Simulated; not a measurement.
All-electron atom: Hs14+ in [Rn] 5f8. All-electron calculation, Dirac Kohn-Sham, PBE, spin-unpolarised, spherical densities, point nucleus; open shells are shared between the two j in proportion to 2j + 1. Program: a radial shooting solver on a logarithmic mesh with Libxc functionals.

Unscreened Slater integrals over Kohn-Sham orbitals (hartree). Large and small components are both included.

\begin{tabular}{lr}
integral & value \\ \hline
F0(6p3/2,6p3/2) & 0.79007 \\
F2(6p3/2,6p3/2) & 0.43610 \\
F0(6p3/2,5f7/2) & 0.91596 \\
F2(6p3/2,5f7/2) & 0.37941 \\
G2(6p3/2,5f7/2) & 0.16029 \\
G4(6p3/2,5f7/2) & 0.13545 \\
F0(6p3/2,5f5/2) & 0.91947 \\
F2(6p3/2,5f5/2) & 0.37516 \\
G2(6p3/2,5f5/2) & 0.15273 \\
G4(6p3/2,5f5/2) & 0.13018 \\
F0(6p3/2,6p1/2) & 0.83900 \\
G2(6p3/2,6p1/2) & 0.40625 \\
F0(5f7/2,5f7/2) & 1.2394 \\
F2(5f7/2,5f7/2) & 0.64057 \\
F4(5f7/2,5f7/2) & 0.43135 \\
F6(5f7/2,5f7/2) & 0.32239 \\
F0(5f7/2,5f5/2) & 1.2500 \\
F2(5f7/2,5f5/2) & 0.64539 \\
F4(5f7/2,5f5/2) & 0.43448 \\
G2(5f7/2,5f5/2) & 0.64351 \\
G4(5f7/2,5f5/2) & 0.43341 \\
G6(5f7/2,5f5/2) & 0.32394 \\
F0(5f7/2,6p1/2) & 1.0155 \\
G4(5f7/2,6p1/2) & 0.21330 \\
F0(5f5/2,5f5/2) & 1.2610 \\
F2(5f5/2,5f5/2) & 0.65081 \\
F4(5f5/2,5f5/2) & 0.43817 \\
F0(5f5/2,6p1/2) & 1.0204 \\
G2(5f5/2,6p1/2) & 0.26159 \\
F0(6p1/2,6p1/2) & 0.90603 \\
\end{tabular}

The calculation behind this needed 0.27 s (wall time) on one thread (processor not recorded).
